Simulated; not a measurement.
Values are calculated unless marked as measured or tabulated.
Species: Pa IV. Configuration: [Rn] 5f2. Level of theory: Dirac Kohn-Sham, PBEsol, spin-unpolarised, spherical densities, finite nucleus; open shells fill j = l - 1/2 first; Fermi nuclear charge, rms radius 5.6995 fm (a radial shooting solver on a logarithmic mesh with Libxc functionals).

Unscreened Slater integrals over Kohn-Sham orbitals (hartree). Large and small components are both included. Empty in this configuration: 5f7/2.

integral,value
"F0(5f5/2,5f5/2)",0.61783
"F2(5f5/2,5f5/2)",0.30360
"F4(5f5/2,5f5/2)",0.19603
"F0(5f5/2,6p3/2)",0.52341
"F2(5f5/2,6p3/2)",0.24240
"G2(5f5/2,6p3/2)",0.17379
"G4(5f5/2,6p3/2)",0.12655
"F0(5f5/2,6p1/2)",0.56583
"G2(5f5/2,6p1/2)",0.21720
"F0(5f5/2,6s1/2)",0.60226
"G3(5f5/2,6s1/2)",0.20486
"F0(5f5/2,5f7/2)",0.61061
"F2(5f5/2,5f7/2)",0.29979
"F4(5f5/2,5f7/2)",0.19346
"G2(5f5/2,5f7/2)",0.29951
"G4(5f5/2,5f7/2)",0.19332
"G6(5f5/2,5f7/2)",0.14099
"F0(6p3/2,6p3/2)",0.47700
"F2(6p3/2,6p3/2)",0.26233
"F0(6p3/2,6p1/2)",0.50321
"G2(6p3/2,6p1/2)",0.26239
"F0(6p3/2,6s1/2)",0.52363
"G1(6p3/2,6s1/2)",0.31373
"F0(6p3/2,5f7/2)",0.51949
"F2(6p3/2,5f7/2)",0.24319
"G2(6p3/2,5f7/2)",0.17804
"G4(6p3/2,5f7/2)",0.12907
"F0(6p1/2,6p1/2)",0.53669
"F0(6p1/2,6s1/2)",0.56355
"G1(6p1/2,6s1/2)",0.38724
"F0(6p1/2,5f7/2)",0.56080
"G4(6p1/2,5f7/2)",0.15663
"F0(6s1/2,6s1/2)",0.59635
"F0(6s1/2,5f7/2)",0.59612
"G3(6s1/2,5f7/2)",0.20560
"F0(5f7/2,5f7/2)",0.60362
"F2(5f7/2,5f7/2)",0.29627
"F4(5f7/2,5f7/2)",0.19113
"F6(5f7/2,5f7/2)",0.13936

Cost: the run behind this took 0.21 s of wall time on one thread (processor not recorded).
